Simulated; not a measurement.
Species: No II. Configuration: [Rn] 5f14 7s1.

Method: non-relativistic Kohn-Sham, Slater X-alpha with alpha = 0.699, spin-unpolarised, spherical densities, point nucleus; relativity is left out, which matters for an element this heavy; computed with a radial shooting solver on a logarithmic mesh with Libxc functionals.

Energy parts (eV):
total: -892426.46
kinetic: 892426.46
electron-nucleus: -2118290.58
Hartree: 347550.23
exchange: -14112.56

Orbitals (lengths in bohr, moments of r in powers of bohr; r(max) is where P^2 peaks):
1s: occ. 2; eigenvalue (eV) -124439.9; r(max) 0.009844
2s: occ. 2; eigenvalue (eV) -22042.67; r(max) 0.05310
2p: occ. 6; eigenvalue (eV) -21408.00; r(max) 0.04103
3s: occ. 2; eigenvalue (eV) -5740.621; r(max) 0.1426
3p: occ. 6; eigenvalue (eV) -5421.379; r(max) 0.1333
3d: occ. 10; eigenvalue (eV) -4822.581; r(max) 0.1033
4s: occ. 2; eigenvalue (eV) -1520.888; r(max) 0.3069
4p: occ. 6; eigenvalue (eV) -1367.804; r(max) 0.3026
4d: occ. 10; eigenvalue (eV) -1080.185; r(max) 0.2887
4f: occ. 14; eigenvalue (eV) -676.7514; r(max) 0.2396
5s: occ. 2; eigenvalue (eV) -332.1462; r(max) 0.6135
5p: occ. 6; eigenvalue (eV) -268.8858; r(max) 0.6270
5d: occ. 10; eigenvalue (eV) -155.9272; r(max) 0.6591
5f: occ. 14; eigenvalue (eV) -21.2443; r(max) 0.7558
6s: occ. 2; eigenvalue (eV) -45.8114; r(max) 1.328
6p: occ. 6; eigenvalue (eV) -28.9043; r(max) 1.459
7s: occ. 1; eigenvalue (eV) -7.5125; r(max) 3.613

The highest occupied level is 7s at -7.512 eV. Summed over all electrons, <r^2> = 72.78 bohr^2, which gives a Langevin (diamagnetic) susceptibility term of -57.6 x 10^-6 cm^3/mol. The density falls to 0.001 e/bohr^3 at r = 4.56 bohr. For comparison, the ionisation energy in NIST's Atomic Spectra Database is 12.93 eV (theoretical). In exact Kohn-Sham theory the highest level is minus the ionisation energy, but local and semilocal functionals leave it too shallow, through self-interaction and a potential that decays too fast; potentials with the right tail come closer. The electron density at the nucleus is 7.679e+05 e/bohr^3. Virial ratio -V/T = 2.00000.

Beside tabulated values, note that spin-unpolarised runs miss the spin-polarisation part of the exchange energy of open shells.

The run behind this took 0.19 s (wall time) on one thread (processor not recorded).
